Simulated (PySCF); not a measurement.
PySCF input for trimethylarsine cation (C₃H₉As), SMILES C[As](C)C (connectivity only; charge and spin as stated), charge +1, multiplicity 2, TDA-PBE/def2-SVPD. The structure is a stationary point at PBE0-D3(BJ)/def2-SVP. The multiplicity is an assumed one; no other spin state was optimised.

```python
import numpy as np
from pyscf import gto, scf, dft, tdscf

mol = gto.M(
    atom='''
    C    -1.58458977    0.91486333   -0.29397588
    As    0.00000000    0.00000000    0.27137403
    C     1.58458976    0.91486332   -0.29397588
    C    -0.00000001   -1.82972665   -0.29397588
    H    -1.59956320    0.92350824   -1.39683228
    H    -1.56809356    1.94493043    0.08778661
    H    -2.46840595    0.38554364    0.08778661
    H     1.59956320    0.92350825   -1.39683227
    H     2.46840595    0.38554363    0.08778660
    H     1.56809356    1.94493043    0.08778661
    H    -0.00000001   -1.84701649   -1.39683227
    H     0.90031239   -2.33047408    0.08778661
    H    -0.90031239   -2.33047407    0.08778661
    ''',
    basis='def2-SVPD',
    charge=1,
    spin=1,
    max_memory=1600,
    verbose=4,
)
mf = dft.UKS(mol, xc='pbe').density_fit(auxbasis='def2-universal-jkfit')
mf.grids.level = 3
mf.conv_tol = 1e-9
mf.max_cycle = 100
mf.kernel()
fine, coarse = mf.grids, dft.Grids(mol).set(level=1).build(with_non0tab=True)
for _ in range(3):  # follow internal instabilities
    mf.grids = coarse
    mo, _, stable, _ = mf.stability(return_status=True, nroots=4)
    mf.grids = fine
    if stable:
        break
    mf.kernel(mf.make_rdm1(mo, mf.mo_occ))
mf.grids = dft.Grids(mol).set(level=1).build(with_non0tab=True)  # coarser grid for the response kernel
td = tdscf.TDA(mf)
td.nstates = 10
td.conv_tol = 1e-4
td.positive_eig_threshold = 1e-6
td.kernel(x0=td.get_init_guess(mf, 15))
td.analyze()
```

Output:

```
PySCF version 2.14.0

[INPUT] verbose = 4
[INPUT] num. atoms = 13
[INPUT] num. electrons = 59
[INPUT] charge = 1
[INPUT] spin (= nelec alpha-beta = 2S) = 1
[INPUT] symmetry False subgroup None
[INPUT] Mole.unit = angstrom
[INPUT] Symbol           X                Y                Z      unit          X                Y                Z       unit  Magmom
[INPUT]  1 C     -1.584589770000   0.914863330000  -0.293975880000 AA   -2.994440685088   1.728841135108  -0.555533900428 Bohr   0.0
[INPUT]  2 As     0.000000000000   0.000000000000   0.271374030000 AA    0.000000000000   0.000000000000   0.512822594020 Bohr   0.0
[INPUT]  3 C      1.584589760000   0.914863320000  -0.293975880000 AA    2.994440666190   1.728841116210  -0.555533900428 Bohr   0.0
[INPUT]  4 C     -0.000000010000  -1.829726650000  -0.293975880000 AA   -0.000000018897  -3.457682251318  -0.555533900428 Bohr   0.0
[INPUT]  5 H     -1.599563200000   0.923508240000  -1.396832280000 AA   -3.022736366933   1.745177647379  -2.639630451152 Bohr   0.0
[INPUT]  6 H     -1.568093560000   1.944930430000   0.087786610000 AA   -2.963267366094   3.675385844033   0.165892650304 Bohr   0.0
[INPUT]  7 H     -2.468405950000   0.385543640000   0.087786610000 AA   -4.664611209747   0.728571888668   0.165892650304 Bohr   0.0
[INPUT]  8 H      1.599563200000   0.923508250000  -1.396832270000 AA    3.022736366933   1.745177666276  -2.639630432255 Bohr   0.0
[INPUT]  9 H      2.468405950000   0.385543630000   0.087786600000 AA    4.664611209747   0.728571869771   0.165892631407 Bohr   0.0
[INPUT] 10 H      1.568093560000   1.944930430000   0.087786610000 AA    2.963267366094   3.675385844033   0.165892650304 Bohr   0.0
[INPUT] 11 H     -0.000000010000  -1.847016490000  -1.396832270000 AA   -0.000000018897  -3.490355313655  -2.639630432255 Bohr   0.0
[INPUT] 12 H      0.900312390000  -2.330474080000   0.087786610000 AA    1.701343843653  -4.403957751598   0.165892650304 Bohr   0.0
[INPUT] 13 H     -0.900312390000  -2.330474070000   0.087786610000 AA   -1.701343843653  -4.403957732700   0.165892650304 Bohr   0.0

nuclear repulsion = 293.319081918953
number of shells = 74
number of NR pGTOs = 260
number of NR cGTOs = 170
basis = def2-SVPD
ecp = {}


[settings echo left out]
init E= -2353.93761398516
  alpha nocc = 30  HOMO = -0.230824551984862  LUMO = -0.0416907469666601
  beta  nocc = 29  HOMO = -0.382441278955153  LUMO = -0.230824551984861

WARN: HOMO -0.230824551984862 >= LUMO -0.230824551984861

cycle= 1 E= -2354.37259870779  delta_E= -0.435  |g|= 0.441  |ddm|= 3.25
  alpha nocc = 30  HOMO = -0.429884635974968  LUMO = -0.160209609873132
  beta  nocc = 29  HOMO = -0.476520487631595  LUMO = -0.38976920221398
  HOMO = -0.429884635975  LUMO = -0.389769202214  gap/eV = 1.09160
cycle= 2 E= -2354.23812656923  delta_E= 0.134  |g|= 0.689  |ddm|= 1.23
  alpha nocc = 30  HOMO = -0.407367529497622  LUMO = -0.174518943972686
  beta  nocc = 29  HOMO = -0.504827600339166  LUMO = -0.362089259287215
  HOMO = -0.407367529498  LUMO = -0.362089259287  gap/eV = 1.23208
cycle= 3 E= -2354.45251623624  delta_E= -0.214  |g|= 0.038  |ddm|= 0.776
  alpha nocc = 30  HOMO = -0.416807929615909  LUMO = -0.174633838467363
  beta  nocc = 29  HOMO = -0.508394953778194  LUMO = -0.368952415106008
  HOMO = -0.416807929616  LUMO = -0.368952415106  gap/eV = 1.30221
cycle= 4 E= -2354.45339475242  delta_E= -0.000879  |g|= 0.0152  |ddm|= 0.0934
  alpha nocc = 30  HOMO = -0.414513414927077  LUMO = -0.173431277556276
  beta  nocc = 29  HOMO = -0.506187683819106  LUMO = -0.365410278738217
  HOMO = -0.414513414927  LUMO = -0.365410278738  gap/eV = 1.33616
cycle= 5 E= -2354.45355765771  delta_E= -0.000163  |g|= 0.00288  |ddm|= 0.0287
  alpha nocc = 30  HOMO = -0.414715266634732  LUMO = -0.173726552374879
  beta  nocc = 29  HOMO = -0.50656379326318  LUMO = -0.365451707912826
  HOMO = -0.414715266635  LUMO = -0.365451707913  gap/eV = 1.34053
cycle= 6 E= -2354.45356108729  delta_E= -3.43e-06  |g|= 0.000674  |ddm|= 0.00317
  alpha nocc = 30  HOMO = -0.414681767312318  LUMO = -0.173626511495357
  beta  nocc = 29  HOMO = -0.506493950155244  LUMO = -0.365321209821079
  HOMO = -0.414681767312  LUMO = -0.365321209821  gap/eV = 1.34317
cycle= 7 E= -2354.45356130155  delta_E= -2.14e-07  |g|= 0.000193  |ddm|= 0.00131
  alpha nocc = 30  HOMO = -0.414743458373994  LUMO = -0.173658372642652
  beta  nocc = 29  HOMO = -0.506534294469361  LUMO = -0.365364089022771
  HOMO = -0.414743458374  LUMO = -0.365364089023  gap/eV = 1.34368
cycle= 8 E= -2354.45356132755  delta_E= -2.6e-08  |g|= 5.4e-05  |ddm|= 0.000531
  alpha nocc = 30  HOMO = -0.41473509876298  LUMO = -0.173648885563713
  beta  nocc = 29  HOMO = -0.506527900681496  LUMO = -0.365354701628278
  HOMO = -0.414735098763  LUMO = -0.365354701628  gap/eV = 1.34371
cycle= 9 E= -2354.45356132969  delta_E= -2.13e-09  |g|= 1.33e-05  |ddm|= 0.000122
  alpha nocc = 30  HOMO = -0.414733746991738  LUMO = -0.173649519557161
  beta  nocc = 29  HOMO = -0.506528056029591  LUMO = -0.365354135347104
  HOMO = -0.414733746992  LUMO = -0.365354135347  gap/eV = 1.34369
cycle= 10 E= -2354.45356132983  delta_E= -1.48e-10  |g|= 1.88e-06  |ddm|= 3.66e-05
  alpha nocc = 30  HOMO = -0.414734446508105  LUMO = -0.173650009754889
  beta  nocc = 29  HOMO = -0.506528569855321  LUMO = -0.365354969663839
  HOMO = -0.414734446508  LUMO = -0.365354969664  gap/eV = 1.34368
Extra cycle  E= -2354.45356132984  delta_E= -2.73e-12  |g|= 2e-06  |ddm|= 5.66e-06
converged SCF energy = -2354.45356132984  <S^2> = 0.75150501  2S+1 = 2.0015044
tot grids = 45120
uhf_internal: lowest eigs of H = [1.24809494 1.25735094 1.26056797 1.26769828]
<class 'pyscf.df.df_jk.DFUKS'> wavefunction is stable in the internal stability analysis
tot grids = 45120
Overwritten attributes  positive_eig_threshold  of <class 'pyscf.tdscf.uks.TDA'>


******** <class 'pyscf.tdscf.uks.TDA'> for <class 'pyscf.df.df_jk.DFUKS'> ********
nstates = 10
deg_eia_thresh = 1.000e-03
wfnsym = None
conv_tol = 0.0001
eigh lindep = 1e-12
eigh level_shift = 0
eigh max_cycle = 100


Excitation energies (eV)
[3.87364347 3.87364784 4.94743186 5.31951149 5.31952501 5.79145135
 5.79155206 5.99183462 6.35648124 6.75581284]

** Excitation energies and oscillator strengths **
Excited State   1:      3.87364 eV    320.07 nm  f=0.0045
      28b ->   30b     -0.99501
Excited State   2:      3.87365 eV    320.07 nm  f=0.0045
      29b ->   30b     -0.99501
Excited State   3:      4.94743 eV    250.60 nm  f=0.0000
      27b ->   30b      0.99956
Excited State   4:      5.31951 eV    233.07 nm  f=0.0265
      24b ->   30b      0.10816
      25b ->   30b      0.98492
Excited State   5:      5.31953 eV    233.07 nm  f=0.0265
      23b ->   30b      0.10811
      26b ->   30b      0.98492
Excited State   6:      5.79145 eV    214.08 nm  f=0.0073
      24b ->   30b     -0.99052
      25b ->   30b      0.10404
Excited State   7:      5.79155 eV    214.08 nm  f=0.0073
      23b ->   30b     -0.99052
      26b ->   30b      0.10400
Excited State   8:      5.99183 eV    206.92 nm  f=0.0187
      30a ->   31a      0.23249
      22b ->   30b      0.96222
Excited State   9:      6.35648 eV    195.05 nm  f=0.0018
      30a ->   31a      0.96386
      22b ->   30b     -0.23153
Excited State  10:      6.75581 eV    183.52 nm  f=0.0434
      30a ->   32a     -0.98657

** Transition electric dipole moments (AU) **
state          X           Y           Z        Dip. S.      Osc.
  1         0.2186     -0.0014      0.0000      0.0478      0.0045
  2        -0.0014     -0.2186      0.0000      0.0478      0.0045
  3         0.0000      0.0000      0.0000      0.0000      0.0000
  4         0.4513      0.0003      0.0000      0.2036      0.0265
  5        -0.0003      0.4513      0.0000      0.2036      0.0265
  6         0.2262     -0.0000     -0.0000      0.0512      0.0073
  7         0.0000      0.2261     -0.0001      0.0511      0.0073
  8         0.0000      0.0000      0.3573      0.1276      0.0187
  9        -0.0000      0.0000     -0.1082      0.0117      0.0018
 10        -0.0033      0.5121      0.0002      0.2622      0.0434

** Transition velocity dipole moments (imaginary part, AU) **
state          X           Y           Z        Dip. S.      Osc.
  1         0.0213     -0.0001      0.0000      0.0005      0.0021
  2        -0.0001     -0.0213      0.0000      0.0005      0.0021
  3         0.0000      0.0000      0.0000      0.0000      0.0000
  4         0.0360      0.0000     -0.0000      0.0013      0.0044
  5        -0.0000      0.0360     -0.0000      0.0013      0.0044
  6         0.0115     -0.0000      0.0000      0.0001      0.0004
  7         0.0000      0.0115     -0.0000      0.0001      0.0004
  8        -0.0000     -0.0000     -0.0058      0.0000      0.0001
  9        -0.0000     -0.0000     -0.0631      0.0040      0.0114
 10        -0.0005      0.0763      0.0001      0.0058      0.0156

** Transition magnetic dipole moments (imaginary part, AU) **
state          X           Y           Z
  1        -0.0049     -0.7836     -0.0000
  2        -0.7836      0.0049      0.0000
  3        -0.0000      0.0000      0.1753
  4        -0.0001      0.0786      0.0000
  5        -0.0785     -0.0001     -0.0000
  6        -0.0000     -0.2024     -0.0000
  7         0.2024     -0.0000      0.0000
  8         0.0001      0.0000     -0.0000
  9         0.0001      0.0000      0.0000
 10         0.7456      0.0047     -0.0000
```

The calculation finished and met its thresholds.
